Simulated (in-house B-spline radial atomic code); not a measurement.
Successive ionisation energies of radon; each step leads to the configuration of the next row (after the last: [Ar] 3d3/2(4) 3d5/2(2)). Dirac energy differences include first-order Breit, QED and recoil terms. NIST's values go from ground level to ground level; the uncertainty of those that are theory runs from under 0.1 % in few-electron ions to several per cent in heavy many-electron ones. Computed with a radial B-spline atomic code at the basis-set limit: Dirac-Hartree-Fock, jj configuration that fills j = l - 1/2 first, finite nuclei.

A number in brackets counts the electrons of a j subshell.

```csv
ion,configuration,ionisation energy (eV),tabulated value (eV),tabulated kind,computed minus tabulated (eV),highest orbital,largest mean radius (bohr)
Rn54+,[Ar] 3d10 4s2 4p1/2(2),3432.6,3433,tabulated theory,0,4p1/2,0.31813
Rn55+,[Ar] 3d10 4s2 4p1/2(1),?,?,tabulated theory,?,?,?
Rn56+,[Ar] 3d10 4s2,3699.2,3699,tabulated theory,0,4s1/2,0.31582
Rn57+,[Ar] 3d10 4s1,3776.0,3777,semi-empirical,-1,4s1/2,0.31443
Rn58+,[Ar] 3d10,?,?,tabulated theory,?,?,?
Rn59+,[Ar] 3d3/2(4) 3d5/2(5),6324.7,6318,tabulated theory,7,3d5/2,0.16433
Rn60+,[Ar] 3d3/2(4) 3d5/2(4),6482.0,6476,tabulated theory,6,3d5/2,0.16355
Rn61+,[Ar] 3d3/2(4) 3d5/2(3),6640.9,6646,tabulated theory,-5,3d5/2,0.16278
```

(1) Fill in the row of Rn55+.

(2) Fill in the row of Rn58+.

(3) Where is the largest jump?

## Answers

(1) ionisation energy (eV): 3509.8; tabulated value (eV): 3510; computed minus tabulated (eV): 0; highest orbital: 4p1/2; largest mean radius (bohr): 0.31697.

(2) ionisation energy (eV): 6168.9; tabulated value (eV): 6169; computed minus tabulated (eV): 0; highest orbital: 3d5/2; largest mean radius (bohr): 0.16512.

(3) From Rn57+ to Rn58+, by a factor of 1.63 (3776 to 6168.9 eV); the highest orbital goes from 4s1/2 to 3d5/2.

Timing: 9 timed runs behind this took 0.24 to 0.98 s of wall time each (median 0.46 s), on one thread (processor not recorded).
